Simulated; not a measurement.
Cl V, configuration [Ne] 3s2 3p0.75 4p0.25 (fractional occupations, a model configuration).

All-electron calculation, scalar-relativistic Kohn-Sham, AM05, spin-polarised, spherical densities, finite nucleus; open shells are filled with parallel spins first; Fermi nuclear charge, rms radius 3.3654 fm. Program: a radial shooting solver on a logarithmic mesh with Libxc functionals.

Energy parts (eV):
part                      energy
total                 -12385.981
kinetic                12438.332
electron-nucleus      -28733.442
Hartree                 4590.298
exchange-correlation    -681.168

Orbitals (lengths in bohr, moments of r in powers of bohr):
orbital  occ.  eigenvalue (eV)    <r^2>
1s up       1        -2811.971  0.01118
1s down     1        -2811.749  0.01118
2s up       1        -318.0611   0.2335
2s down     1        -317.8521   0.2332
2p up       3        -257.9480   0.2039
2p down     3        -257.6547   0.2036
3s up       1         -75.9525    2.057
3s down     1         -74.3401    2.069
3p up    0.75         -61.6804    2.360
3p down     0         -60.1241    2.385
3d up       0         -41.4878    2.973
3d down     0         -40.0978    3.039
4s up       0         -30.5042    9.988
4p up    0.25         -26.1293    11.90
4f up       0         -17.2209    14.58

The highest occupied level is 4p up at -26.129 eV. The configuration is held as typed, so some empty levels lie below it. Summed over all electrons, <r^2> = 10.58 bohr^2, which gives a Langevin (diamagnetic) susceptibility term of -8.38 x 10^-6 cm^3/mol. Spin moment in Bohr magnetons: 1. The density falls to 0.001 e/bohr^3 at r = 3.22 bohr. The spin density at the nucleus is -0.1088 e/bohr^3 (1s -0.1698, 2s 0.0164, 3s 0.0446). The electron density at the nucleus is 3594 e/bohr^3 (large components only).

Timing: the run behind this needed 0.15 s on one thread (processor not recorded).
